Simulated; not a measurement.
**The HOMO–LUMO gap down a group: B to In**

One atom is swapped for its congeners: C3H9BS3 (trimethyl thioborate) `CSB(SC)SC`; C3H9AlS3 `C[S][Al]([S]C)[S]C`; C3H9GaS3 `C[S][Ga]([S]C)[S]C`; C3H9InS3 `C[S][In]([S]C)[S]C`. All are singlets with charge 0.

Shapes, held fixed at every level: PBE0-D4/def2-TZVP. Programs: an electronic-structure code. Values in eV.

How should the HOMO–LUMO gap change along the series?

At wB97X-V/def2-TZVPP the HOMO–LUMO gap isn't monotonic: it is largest for Al and smallest for In (10.75 and 9.88 eV). Every level shows the same order. For atoms past krypton def2 sets carry core potentials with scalar relativity. Relativity is left out for Ga unless named. Orbital gaps aren't excitation energies, and the LUMO depends on the basis.

| level | C3H9BS3 | C3H9AlS3 | C3H9GaS3 | C3H9InS3 |
| --- | --- | --- | --- | --- |
| PBE-D4/def2-TZVPP | 4.05 | 4.62 | 4.39 | 3.55 |
| r2SCAN-D4/def2-TZVPP | 4.48 | 5.14 | 4.83 | 4.01 |
| BHLYP-D4/def2-TZVPP | 8.06 | 8.41 | 8.14 | 7.49 |
| r2SCAN0-D4/def2-TZVPP | 6.29 | 6.85 | 6.58 | 5.85 |
| wB97M-V/def2-TZVPP | 10.08 | 10.36 | 10.15 | 9.55 |
| wB97X-V/def2-TZVPP | 10.37 | 10.75 | 10.49 | 9.88 |

Cost: 24 timed runs behind this (inputs of 16 atoms) needed 3.8 to 19 s of wall time each (median 7.8 s), on one NVIDIA H100 GPU, with 2 threads of AMD EPYC 7R13. The hosts and some GPUs were shared, so the times are rough. The program was a development build.
